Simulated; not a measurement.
C$_{2}$H$_{5}$NO$_{2}$Si (`N=C1OC([SiH3])O1`), relaxed with RKS PBE0-D4/def2-TZVP from a PBE-D4/def2-SVP geometry. The force threshold is 0.005 eV/Å; the program also tests the step.

Total charge 0; spin multiplicity 1.

Start:

```xyz
11

N     0.685   -0.160   -2.702
C     0.260   -0.340   -1.536
O    -0.946    0.043   -0.990
C    -0.486   -0.544    0.249
Si   -0.244    0.747    1.660
O     0.758   -0.936   -0.383
H     1.625   -0.551   -2.839
H    -1.096   -1.435    0.524
H     0.459    0.073    2.803
H     0.581    1.871    1.110
H    -1.594    1.232    2.104
```

```json
{"step": "1", "energy (eV)": "-15607.2434", "largest force (eV/Å)": "0.881", "largest move (Å)": "0.000"}
{"step": "2", "energy (eV)": "-15607.2895", "largest force (eV/Å)": "0.338", "largest move (Å)": "0.029"}
{"step": "3", "energy (eV)": "-15607.2949", "largest force (eV/Å)": "0.081", "largest move (Å)": "0.012"}
{"step": "4", "energy (eV)": "-15607.2951", "largest force (eV/Å)": "0.022", "largest move (Å)": "0.003"}
{"step": "5", "energy (eV)": "-15607.2951", "largest force (eV/Å)": "0.013", "largest move (Å)": "0.005"}
{"step": "6", "energy (eV)": "-15607.2952", "largest force (eV/Å)": "0.023", "largest move (Å)": "0.011"}
{"step": "7", "energy (eV)": "-15607.2952", "largest force (eV/Å)": "0.008", "largest move (Å)": "0.002"}
{"step": "8", "energy (eV)": "-15607.2952", "largest force (eV/Å)": "0.003", "largest move (Å)": "0.002"}
```

End:

```xyz
11

N     0.669   -0.174   -2.684
C     0.254   -0.338   -1.528
O    -0.932    0.044   -0.983
C    -0.471   -0.528    0.252
Si   -0.242    0.746    1.655
O     0.758   -0.913   -0.391
H     1.597   -0.560   -2.820
H    -1.063   -1.412    0.515
H     0.436    0.062    2.784
H     0.580    1.859    1.127
H    -1.586    1.215    2.073
```

It took 37 s on 4 threads of an Arm Neoverse V1 on a shared host, with 0.61 GiB of host memory at the peak.
